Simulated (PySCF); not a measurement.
These compounds are isomers of formula C$_{3}$H$_{9}$BO.

A. `CCBOC`
B. `InChI=1S/C3H9BO/c1-3-4(2)5/h5H,3H2,1-2H3`
C. `BOCCC`

Spectrum 1. $^{1}$H NMR (500 MHz, computed): δ 4.98 (br s, 1H), 0.97 (t, J = 9.3 Hz, 3H), 0.70 (q, J = 9.3 Hz, 2H), 0.34 (s, 3H). $^{13}$C{$^{1}$H} NMR (computed): δ 15.3 (CH2), 11.1 (CH3), 5.8 (CH3).

Spectrum 2. $^{1}$H NMR (500 MHz, computed): δ 5.34 (br, 1H), 3.60 (s, 3H), 1.11 (t, J = 8.9 Hz, 3H), 0.59 (q, J = 8.9 Hz, 2H). $^{13}$C{$^{1}$H} NMR (computed): δ 53.4 (CH3), 13.1 (CH2), 11.0 (CH3).

Spectrum 3. $^{1}$H NMR (500 MHz, computed): δ 5.09 (br, 2H), 3.95 (t, J = 8.2 Hz, 2H), 1.61 (sext, J = 8.4 Hz, 2H), 0.93 (t, J = 8.5 Hz, 3H). $^{13}$C{$^{1}$H} NMR (computed): δ 80.4 (CH2), 29.3 (CH2), 11.0 (CH3).

Single conformer, no solvent model, averaged over atoms made equivalent by symmetry, fast rotation or ring inversion, no relativistic terms. PBE0/pcSseg-1 with gauge-including orbitals; couplings computed with B3LYP/pcJ-1 (spin–dipole term left out of most H,H and C,H couplings); structure optimised with PBE0-D3(BJ)/def2-SVP; PySCF 2.14.0 with density-fitted response routines.

Shifts are taken against calculated references (same method and geometry level): $^{1}$H (σref 31.27), $^{13}$C (σref 184.41) against TMS. Multiplet labels drop J under 1 Hz and among equivalent protons, and merge close values. Unscaled 3J(H,H) run several per cent high. Vicinal couplings that depend on rotamer populations or ring flexing (ring, CH–CH, X–H and H–F types) are those of the one conformer. Couplings to H on boron are left out. Carbons bonded to boron are broad in practice. Shifts are as computed. Against solution values, carbons near 30 ppm lie about +2 ppm off and those near 130 ppm about +5 ppm. Of 1313 compounds with measured shifts, 239 miss one by over three times the rms of a fit or turn the order of signals round; such compounds aren't used in these exercises. Across acyclic CH2–CH2 and CH–CH2 bonds, 3J(H,H) assumes equally populated rotamers. OH and NH positions are gas-phase values without hydrogen bonding to other molecules.

**Question.** Which spectrum belongs to which compound?

**Answer.** 1–B, 2–A, 3–C.

- Spectrum 1 (B): 3 $^{13}$C signals; δC 11.1 is a methyl carbon; δH 4.98 is the hydrogen on an oxygen bonded to B.
- Spectrum 2 (A): 3 $^{13}$C signals; δC 53.4 is a methyl carbon bonded to O; δC 11.0 is a methyl carbon.
- Spectrum 3 (C): 3 $^{13}$C signals; δC 80.4 is an sp3 CH2 bonded to O; δC 29.3 is an sp3 CH2.

Wall times with 14 atoms in the input: PBE0/pcSseg-1 NMR shielding (3 runs), 9.6 to 19 s each; B3LYP/pcJ-1 indirect spin-spin coupling (3 runs), 21 to 50 s each. They ran on one thread of various Arm Neoverse processors. Each time covers all that its run computed. The hosts were shared with other jobs.
